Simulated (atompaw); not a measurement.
# Cutoff test, Zr, PAW (atompaw)

```
Element                 : zirconium
Generator               : atompaw 4.2.0.5
Type                    : PAW
Functional              : PBE
Relativity              : non-relativistic
Frozen core             : [Ar] 3d10
Valence charge          : 12
Reference configuration : 4s2 4p6 4d2 5s2 5p0
Partial waves           : 4s (bound): rc 1.40 bohr; 5s (bound): rc 2.00 bohr; 4p (bound): rc 2.45 bohr; 5p (bound, empty): rc 2.75 bohr; 4d (bound): rc 2.55 bohr; 4d channel at 3.25 Ry: rc 2.55 bohr
Local potential         : bessel scheme, radius 2.55 bohr
Core correction         : smooth core density matched at 2.40 bohr
Augmentation charge     : besselshape compensation charge, radius 2.25 bohr; PAW radius 2.75 bohr; waves and projectors: custom polynom vanderbiltortho
```

The pseudo-atom Hamiltonian at the reference potential is diagonalised in spherical Bessel functions j_l(qr) that vanish at 20 bohr, with q² up to the cutoff. All-electron valence levels (Ry): 4s -3.8384, 5s -0.3142, 4p -2.3698, 5p -0.1104, 4d -0.2912.

Question: How do the lowest levels (Ry) of each channel move with the cutoff, and are there ghosts?

Answer:

```tsv
cutoff (Ry)	s #1	s #2	s #3	p #1	p #2	d #1	d #2	f #1	f #2	Σ f·Δε (mRy)
8	-3.7697	-0.3080	0.0023	-2.3036	-0.1097	-0.2127	0.0487	0.0998	0.2121	704.1
15	-3.7862	-0.3140	0.0014	-2.3686	-0.1104	-0.2904	0.0463	0.0998	0.2121	114.1
21	-3.8227	-0.3141	0.0014	-2.3695	-0.1104	-0.2909	0.0463	0.0998	0.2121	34.4
35	-3.8377	-0.3142	0.0013	-2.3698	-0.1104	-0.2912	0.0463	0.0998	0.2121	1.6
45	-3.8378	-0.3142	0.0013	-2.3698	-0.1104	-0.2912	0.0462	0.0998	0.2121	1.2
60	-3.8383	-0.3142	0.0013	-2.3698	-0.1104	-0.2913	0.0462	0.0998	0.2121	0.2
400	-3.8384	-0.3142	0.0013	-2.3698	-0.1104	-0.2913	0.0462	0.0998	0.2121	0.0
```

Result: no extra level below or beside the all-electron valence levels (s, p, d, f tested); 10 mRy is reached at 30 Ry and 1 mRy at 50 Ry.

Time and hardware: the atompaw run behind this took 0.81 s of wall time on one thread (processor not recorded).
